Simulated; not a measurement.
Input (PBE/def2-TZVPD):

Input:
```yaml
crystal:
  periodic: [false, false, false]
  atoms:
    - {symbol: O, position_ang: [-0.72576827, -1.24571506, -0.07855872]}
    - {symbol: S, position_ang: [-0.02068496, 0.02563040, 0.22553294]}
    - {symbol: O, position_ang: [-0.67627828, 1.22533825, -0.35483931]}
    - {symbol: O, position_ang: [1.44341647, -0.03088397, -0.01766786]}
basis:
  gaussian:
    orbitals: def2-TZVPD
hamiltonian:
  xc: {name: PBE}
total_charge: -1
magnetization: {spin_polarized: true, initial_magnetization: 1}
output: {forces: true}
```

End of the output:

```
WARN dft: RAYON_NUM_THREADS=1 ignored (pool sized by the plan → 1); use --threads N
Functional definition: PBE
integrals: 0.07 GiB planned
845 factors; their error is unknown
mean field: 0.69 GiB planned
mean field evaluation 1: about -16964.1340 eV, gradient 4.3e1 eV
mean field evaluation 2: about -16924.6440 eV, gradient 1.1e2 eV
mean field evaluation 4: about -16970.2032 eV, gradient 3.7e0 eV
mean field evaluation 8: about -16970.2595 eV, gradient 6.1e-2 eV
mean field evaluation 16: about -16970.2571 eV, gradient 1.8e-5 eV
mean field -16970.25710644 eV, -623.6454458082 hartree, gradient 1.3e-5 eV, S^2 0.751752; 0 other end points of the search recorded, 0 dependent functions left out
the calculation of the forces begins
reference -16970.25715317 eV, -623.6454475255 hartree; 21, 20 occupied and 145, 146 virtual orbitals, 845 factors
Total energy: -16970.25715317 eV, -623.6454475255 hartree
Atom 0 at    -0.725768    -1.245715    -0.078559 Å, force    -0.358148    -0.617097    -0.047588 eV/Å
Atom 1 at    -0.020685     0.025630     0.225533 Å, force    -0.022805     0.028414     0.249230 eV/Å
Atom 2 at    -0.676278     1.225338    -0.354839 Å, force    -0.333604     0.604934    -0.184185 eV/Å
Atom 3 at     1.443416    -0.030884    -0.017668 Å, force     0.714558    -0.016252    -0.017458 eV/Å
Dipole moment:    -0.015652     0.019394     0.170654 e Å
```
